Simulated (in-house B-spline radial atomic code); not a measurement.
Binding energies in Cm⁵⁺

NIST's tabulated ground configuration is [Rn] 5f5; each binding energy is the energy of the ion with one electron taken from that subshell, relaxed, less that of the parent. Computed with a B-spline radial code for spherical atoms: Dirac-Hartree-Fock, average of configuration, Fermi nucleus of rms radius 5.81532 fm. Energies include first-order Breit, QED and recoil terms.

| subshell | X-ray name | binding energy (eV) | -ε (eV) | relaxation (eV) |
| --- | --- | --- | --- | --- |
| 1s | K | 128301 | 129264.7 | 107.3 |
| 2s | L1 | 24604.6 | 24789.7 | 63.6 |
| 2p1/2 | L2 | 23724.8 | 23916.7 | 69.8 |
| 2p3/2 | L3 | 19042.6 | 19172.5 | 62.8 |
| 3s | M1 | 6419 | 6480.7 | 35.6 |
| 3p1/2 | M2 | 6020.3 | 6083.1 | 37.3 |
| 3p3/2 | M3 | 4920.3 | 4967.2 | 33.5 |
| 3d5/2 | M5 | 4085.5 | 4128.2 | 36.1 |
| 4s | N1 | 1764.8 | 1787.5 | 16.2 |
| 4p1/2 | N2 | 1582.1 | 1604.6 | 16.4 |
| 4d3/2 | N4 | 997.4 | 1013.7 | 14.8 |
| 4d5/2 | N5 | 943.9 | 958.9 | 14.2 |
| 5s | O1 | 461.7 | 469.3 | 6.1 |
| 5p1/2 | O2 | 386.3 | 393.4 | 5.8 |
| 5p3/2 | O3 | 313.4 | 318.7 | 4.8 |
| 5d3/2 | O4 | 199.5 | 203.7 | 4.2 |
| 5d5/2 | O5 | 188.3 | 192.2 | 3.9 |
| 6s | P1 | 120.6 | 121.9 | 1.0 |
| 6p1/2 | P2 | 94.4 | 95.54 | 0.90 |
| 6p3/2 | P3 | 79.75 | 80.43 | 0.61 |
| 5f | - | 68.75 | 70.70 | 2.12 |

Relaxation = -ε minus the binding energy without Breit, QED and recoil terms.

Emission lines follow as differences of binding energies, with λ = 12398.42 eV·Å / E:

```tsv
line	holes	energy (eV)	wavelength (Å)
K-L3	1s → 2p3/2	109258.8	0.11348
K-L2	1s → 2p1/2	104576.6	0.11856
K-M3	1s → 3p3/2	123381.1	0.10049
L3-M5	2p3/2 → 3d5/2	14957.1	0.82893
L1-M3	2s → 3p3/2	19684.3	0.62986
L3-M1	2p3/2 → 3s	12623.6	0.98216
L2-N4	2p1/2 → 4d3/2	22727.4	0.54553
```

Problem. What screening constant σ does Moseley's law, E = (3/4)·13.6057 eV·(Z - σ)², need for K-L3?

Solution. σ = -7.48.

Moseley's non-relativistic formula needs a falling, then negative, screening constant for heavy elements, because relativity binds the 1s electron more strongly than the formula allows.

Problem. What does it cost to remove both a 3d5/2 and a 4s electron?

Solution. 5907.6 eV, which is 57.34 eV more than the two single binding energies together.

Problem. What does it cost to remove both a 3p1/2 and a 5f electron?

Solution. 6110.8 eV, which is 21.74 eV more than the two single binding energies together.

Time and hardware: 39 timed runs behind this needed 1.4 to 1.8 s of wall time each (median 1.5 s), on one thread (processor not recorded).
